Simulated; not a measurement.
Kinetic energies: the exact non-interacting value of the Kohn-Sham orbitals and orbital-free approximations, as 100 (|E| - |E exact|)/|E exact|, negative where the magnitude is too small. Species: Ac3+ [Rn]; No [Rn] 5f14 7s2; Ra87+ 1s1. Method: non-relativistic Kohn-Sham, exchange-only PBE, spin-polarised, spherical densities, point nucleus; computed with a radial shooting solver on a logarithmic mesh with Libxc functionals. Every spin shell is full or empty, so the densities are truly spherical. Functionals are evaluated on that one density, not self-consistently.

| functional | Ac3+ | No | Ra87+ |
|---|---|---|---|
| exact (hartree) | 23719.5 | 32788.0 | 3871.42 |
| Thomas-Fermi | -4.45 | -4.26 | -8.22 |
| von Weizsacker | -65.85 | -67.39 | 0.00 |
| TF + vW | +29.71 | +28.35 | +91.78 |
| TF + vW/9 | -0.65 | -0.63 | +2.89 |
| TF + vW/5 | +2.39 | +2.26 | +11.78 |
| LC94 | +0.04 | +0.04 | +2.37 |
| APBEK | +0.06 | +0.06 | +2.21 |
| revAPBEK | +0.19 | +0.18 | +3.11 |
| Perdew 92 | -0.64 | -0.63 | +2.92 |
| Thakkar | -0.79 | -0.84 | +2.56 |
| Pearson | -0.79 | -0.76 | -2.21 |
| LKT | +15.30 | +14.53 | +62.80 |
| PG1 | +11.92 | +11.30 | +55.50 |
| DePristo-Kress | -0.19 | -0.20 | +3.10 |
| Ernzerhof | -0.45 | -0.45 | +6.87 |

Timing: 3 timed runs behind this took 0.08 to 0.52 s of wall time each, on one thread (processor not recorded).
